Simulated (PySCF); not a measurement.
F₆S. Atoms are numbered in the order given.

```xyz
7

F      0.0000    -1.6090     0.0000
S      0.0000     0.0000     0.0000
F      1.6090     0.0000     0.0000
F      0.0000     0.0000     1.6090
F     -1.6090     0.0000     0.0000
F      0.0000     0.0000    -1.6090
F      0.0000     1.6090     0.0000
```
Charge 0, spin multiplicity 1.

Geometry optimised at PBE-D3(BJ)/def2-SVP.

Method: PBE/def2-TZVP in PySCF.

ESP charges are fitted to the potential on shells at 1.4 to 2.0 van der Waals radii. Atomic charges (e):

```json
[
 {"atom": "F1", "ESP fit": "-0.09", "IAO": "-0.42", "Löwdin": "-0.06", "Mulliken": "-0.14", "meta-Löwdin": "-0.38"},
 {"atom": "S2", "ESP fit": "0.54", "IAO": "2.52", "Löwdin": "0.34", "Mulliken": "0.86", "meta-Löwdin": "2.28"},
 {"atom": "F3", "ESP fit": "-0.09", "IAO": "-0.42", "Löwdin": "-0.06", "Mulliken": "-0.14", "meta-Löwdin": "-0.38"},
 {"atom": "F4", "ESP fit": "-0.09", "IAO": "-0.42", "Löwdin": "-0.06", "Mulliken": "-0.14", "meta-Löwdin": "-0.38"},
 {"atom": "F5", "ESP fit": "-0.09", "IAO": "-0.42", "Löwdin": "-0.06", "Mulliken": "-0.14", "meta-Löwdin": "-0.38"},
 {"atom": "F6", "ESP fit": "-0.09", "IAO": "-0.42", "Löwdin": "-0.06", "Mulliken": "-0.14", "meta-Löwdin": "-0.38"},
 {"atom": "F7", "ESP fit": "-0.09", "IAO": "-0.42", "Löwdin": "-0.06", "Mulliken": "-0.14", "meta-Löwdin": "-0.38"}
]
```

Computed Mayer and Wiberg (Löwdin basis) orders of the bonds:
| bond | Mayer | Wiberg |
|---|---|---|
| F1–S2 | 1.10 | 1.41 |
| S2–F3 | 1.10 | 1.41 |
| S2–F4 | 1.10 | 1.41 |
| S2–F5 | 1.10 | 1.41 |
| S2–F6 | 1.10 | 1.41 |
| S2–F7 | 1.10 | 1.41 |
